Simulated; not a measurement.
Reaction (redistribution): `BO[Si](C)(O)O` + `BC(C)(C)O` → `BO[Si](O)(O)O` + `BC(C)(C)C`

Computed with an electronic-structure code on PBE0-D4/def2-TZVP structures; ΔE is electronic, products minus reactants. CCSD(T)/CBS is the MP2 limit (def2-TZVPP, def2-QZVPP) plus CCSD(T) − MP2 in def2-TZVPP, frozen cores. Functionals use def2-TZVPP. One conformer a species, not always the lowest. Close contacts that the SMILES don't draw, and that count in the energies: O···B 1.66 Å in `BC(C)(C)O`.

`BO[Si](C)(O)O`:

Z-matrix (Å, degrees):
```
Si
O 1 1.651
O 1 1.639 2 103.0
C 1 1.844 2 112.9 3 -122.8
O 1 1.634 2 108.2 3 119.1
B 2 1.345 1 133.8 3 87.4
H 3 0.958 1 117.6 2 171.0
H 4 1.092 1 110.8 2 60.2
H 4 1.093 1 110.6 2 -179.8
H 4 1.092 1 110.8 2 -60.3
H 5 0.959 1 117.6 2 -48.7
H 6 1.200 2 118.2 1 -177.0
H 6 1.205 2 120.4 1 3.5
```

`BC(C)(C)O`:

```xyz
14

B     0.317   -1.544    0.198
C    -0.067   -0.043    0.061
C    -0.414    0.569   -1.263
C    -0.465    0.776    1.250
O     1.436   -0.313    0.159
H     0.322   -2.064    1.275
H     0.396   -2.209   -0.798
H    -0.040   -0.032   -2.097
H    -0.040    1.595   -1.356
H    -1.501    0.605   -1.360
H    -1.555    0.775    1.327
H    -0.066    0.347    2.170
H    -0.131    1.816    1.165
H     1.808   -0.281   -0.730
```

`BO[Si](O)(O)O`:

```xyz
11

B    -1.859    0.862   -0.159
O    -0.609    0.847    0.340
Si    0.673   -0.147    0.073
O     0.758   -0.693   -1.454
O     2.047    0.692    0.270
O     0.461   -1.343    1.162
H    -2.619    1.700    0.236
H    -2.195    0.048   -0.982
H     0.095   -1.325   -1.733
H     2.073    1.332    0.982
H     1.176   -1.973    1.263
```

`BC(C)(C)C`:

Z-matrix (Å, degrees):
```
C
C 1 1.551
C 1 1.525 2 109.0
B 1 1.555 2 97.5 3 -119.5
C 1 1.525 2 109.0 3 120.9
H 2 1.094 1 112.4 3 57.9
H 2 1.096 1 108.5 3 -60.7
H 2 1.094 1 112.4 3 -179.3
H 3 1.094 1 111.2 2 -178.9
H 3 1.093 1 111.5 2 -58.7
H 3 1.096 1 110.9 2 61.6
H 4 1.199 1 120.4 2 86.7
H 4 1.199 1 120.4 2 -86.9
H 5 1.093 1 111.2 2 178.8
H 5 1.096 1 110.9 2 -61.7
H 5 1.093 1 111.4 2 58.6
```

CCSD(T)/CBS gives -120.2 kJ/mol.

Problem. Another level gave -89.5 kJ/mol. Which?
A. CCSD/def2-TZVPP
B. B2PLYP/def2-TZVPP
C. HF/def2-TZVPP
D. PBE-D4/def2-TZVPP

Solution. D. PBE-D4 -89.5, CCSD/def2-TZVPP -124.4, HF/def2-TZVPP -150.3, B2PLYP -115.5 kJ/mol.

Largest T1 diagnostic among the species: 0.012.

From PBE to PBE0 (25 % exact exchange), in def2-TZVPP and without D4, ΔE moves by −14.5 kJ/mol. In def2-TZVPP, CCSD(T) changes the Hartree–Fock value by +32.1 kJ/mol (the triples alone add +6.2 kJ/mol) and MP2 changes it by +27.3 kJ/mol.

CCSD(T)/CBS has its own doubt, a few kJ/mol and more with outer-core shells, so smaller differences from it don't rank the levels.

Wall times of runs on species here (11 to 16 atoms): PBE-D4/def2-TZVPP single point (4 runs), 1.2 to 3.5 s each on 2 to 4 threads, plus one NVIDIA H100 GPU for one of the runs; PBE0-D4/def2-TZVPP single point (4 runs), 1.2 to 3.8 s each on 2 to 4 threads, plus one NVIDIA H100 GPU for one of the runs; MP2/def2-QZVPP single point (4 runs), 5.5 to 43 s each on 2 to 4 threads, plus one NVIDIA H100 GPU for one of the runs; PBE0-D4/def2-TZVP relaxation (4 runs), 11 to 77 s each on 2 to 4 threads, plus one NVIDIA H100 GPU for one of the runs; CCSD(T)/def2-TZVPP single point (4 runs), 7 s to 18 min each on 2 to 4 threads, plus one NVIDIA H100 GPU for one of the runs; PBE0-D4/def2-TZVP vibrational analysis (3 runs), 76 s to 4.4 min each on 4 threads. They ran on various AMD EPYC and Arm Neoverse processors. The hosts and some GPUs were shared, and the program was a development build.
